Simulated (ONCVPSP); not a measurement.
Md: ONCV pseudisation with PBE, scalar-relativistic reference atom.

```
Element                 : mendelevium (Md)
Generator               : ONCVPSP 4.0.1
Type                    : optimised norm-conserving Vanderbilt (ONCV)
Functional              : PBE
Relativity              : scalar-relativistic
Frozen core             : [Xe] 4f14 5d10
Valence charge          : 23
Reference configuration : 5f13 6s2 6p6 7s1.75 7p0.25
Partial waves           : 6s+7s: rc 1.75 bohr, ncon 3, nbas 7, qcut 6 1/bohr, 2 projectors; 6p+7p: rc 2.95 bohr, ncon 4, nbas 8, qcut 4.1 1/bohr, 2 projectors; d scattering state at 0.09 Ha: rc 2.60 bohr, ncon 3, nbas 8, qcut 3.8 1/bohr, 1 projector; 5f: rc 1.30 bohr, ncon 4, nbas 8, qcut 11.6 1/bohr, 2 projectors, debl 1.2 Ha
Local potential         : polynomial inside 1.20 bohr (lpopt 5, dvloc0 4 Ha)
Core correction         : Teter function fitted to the true core (icmod 2), fcfact 0.65
```

In the d channel the program set the typed energies aside and used 0.050 Ha.

What the tests gave:

```json
{"Cutoffs needed": "61 Ha and 72 Ha (the cutoffs (Ha) at which the residual kinetic energy of the hardest occupied pseudo-wave falls to 1 and 0.1 mHa per electron)", "Ghost test": "no bound ghost flagged; GHOST(+) flagged for s at 7.6 eV, p at 96.1 eV", "Configuration tests": "1 of 4 tests not solved or not reliable", "rms error of d²Exc/dni dnj": "2.98 mHa without and 0.90 mHa with the model core"}
```

Generation and tests took about 9.3 s on one core of a shared server CPU.
